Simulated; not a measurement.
A set of 12 reactions (redistribution), with CCSD(T)/CBS values in kJ/mol:

```
                                                                                     reaction     ΔE
`C[CH2][In]([F])[Cl]` + `[SiH3]N([SiH3])[Si]S` → `[F][In]([Cl])[N]([SiH3])[SiH3]` + `CC[Si]S`   71.3
          `C=N[SiH](C)Cl` + `[BH2][Al]([CH3])[CH3]` → `B[SiH](C)N=C` + `[CH3][Al]([CH3])[Cl]`  -68.2
                            `P[SiH]1CS1` + `C[SiH2]O[SiH3]` → `C[SiH2]OP` + `[SiH3][SiH]1CS1`  135.5
                `S[SiH](S)Cl` + `C[CH2][Al]([Cl])[Br]` → `S[Si](S)(Cl)Cl` + `C[CH2][AlH][Br]`   72.5
                             `S[SiH]1BO1` + `[GaH2][GeH3]` → `[GeH3][SiH]1BO1` + `[SH][GaH2]`  -22.5
              `C=N[SiH2]O[SiH3]` + `NC(F)(F)N[SiH3]` → `C=N[SiH2]N[SiH3]` + `NC(F)(F)O[SiH3]`   65.6
      `[F][GeH]([F])[Cl]` + `C[NH][Al]([F])[Cl]` → `C[NH][GeH]([F])[Cl]` + `[F][Al]([F])[Cl]`  -46.4
            `C=C[SiH](Cl)S[SiH2]Cl` + `C[SiH](C)Br` → `C=C[SiH](Cl)Br` + `C[SiH](C)S[SiH2]Cl`    7.6
                              `[SiH3]NBS` + `C[CH](F)[AlH2]` → `F[CH]([AlH2])[SiH3]` + `CNBS`   89.7
                        `C[SiH](C)[SiH2]Cl` + `N[SiH2]CO` → `N[SiH2][SiH2]Cl` + `C[SiH](C)CO`   12.8
     `C=N[SiH2]O[SiH3]` + `[SiH3][BH][AlH][SiH3]` → `C=N[SiH2][AlH][SiH3]` + `[SiH3]BO[SiH3]`  -25.5
                                            `C#C[SiH](F)F` + `CBCF` → `C#C[SiH](F)CF` + `CBF`   24.0
```

Program: an electronic-structure code. Geometries: PBE0-D4/def2-TZVP. ΔE: electronic, gas phase. CBS: MP2 limit from def2 TZ/QZ plus the TZ coupled-cluster correction, frozen cores. This one scheme is used for every species. Functionals use def2-TZVPP. B3LYP here is the variant with VWN-RPA as its local correlation; programs differ in this. def2 core potentials past Kr. For Br, Ga, Ge, In outer-core shells are correlated without core-valence functions, which leaves a few kJ/mol of doubt a bond. Scalar relativity is left out up to krypton. One conformer a species, not always the lowest.

(1) Give the mean, mean absolute and largest difference (level minus CCSD(T)/CBS, kJ/mol) for: PBE-D4, B3LYP-D4, ωB97X-V, ωB97M-V, PBE0, B3LYP, HF/def2-TZVPP, MP2/def2-TZVPP, SCS-MP2/def2-TZVPP, CCSD/def2-TZVPP, CCSD(T)/def2-TZVPP, HF/def2-QZVPP, SCS-MP2/def2-QZVPP, HF/CBS(def2). (Estimate.)

The largest T1 diagnostic in the set is 0.016, for `S[SiH]1BO1` (customary mark 0.02).

CCSD(T)/CBS is a level of theory with its own doubt, and the functionals carry their triple-zeta basis error, so these figures describe this set and don't rank the functionals.

Results:

(1) The calculation gave: 
```
             level  mean  mean absolute  largest
            PBE-D4  -3.0            8.4    -17.5
          B3LYP-D4   0.1            4.3     14.6
           ωB97X-V  -0.7            3.3     10.4
           ωB97M-V   0.7            3.5      9.4
              PBE0  -1.4            5.0    -11.3
             B3LYP   0.0            4.2     11.6
     HF/def2-TZVPP   2.6            5.9     12.0
    MP2/def2-TZVPP   1.6            2.7      7.9
SCS-MP2/def2-TZVPP   1.3            1.9      5.0
   CCSD/def2-TZVPP   0.6            1.3      4.8
CCSD(T)/def2-TZVPP  -0.1            1.6      4.8
     HF/def2-QZVPP   3.0            6.4     13.8
SCS-MP2/def2-QZVPP   1.5            1.8      4.6
      HF/CBS(def2)   3.1            6.4     14.1
```

Wall-clock times of runs on species here (4 to 15 atoms): PBE-D4/def2-TZVPP single point (47 runs), 0.7 to 11 s each on 2 to 4 threads, plus one NVIDIA H100 GPU for 4 of the runs; B3LYP-D4/def2-TZVPP single point (47 runs), 1.1 to 14 s each on 2 to 4 threads, plus one NVIDIA H100 GPU for 4 of the runs; B97M-V/def2-TZVPP single point (35 runs), 2 to 20 s each on 2 to 4 threads, plus one NVIDIA H100 GPU for one of the runs; MP2/def2-QZVPP single point (42 runs), 3.2 to 76 s each on 2 to 4 threads, plus one NVIDIA H100 GPU for 5 of the runs; PBE0-D4/def2-TZVP relaxation (47 runs), 5.5 s to 4 min each on 2 to 4 threads, plus one NVIDIA H100 GPU for 6 of the runs; PBE0-D4/def2-TZVP vibrational analysis (35 runs), 12 s to 7.4 min each on 2 to 4 threads, plus one NVIDIA H100 GPU for 2 of the runs. They ran on various AMD EPYC, Arm Neoverse and Intel Xeon processors (where recorded). Some hosts and some GPUs were shared with other jobs. The program was a development build.
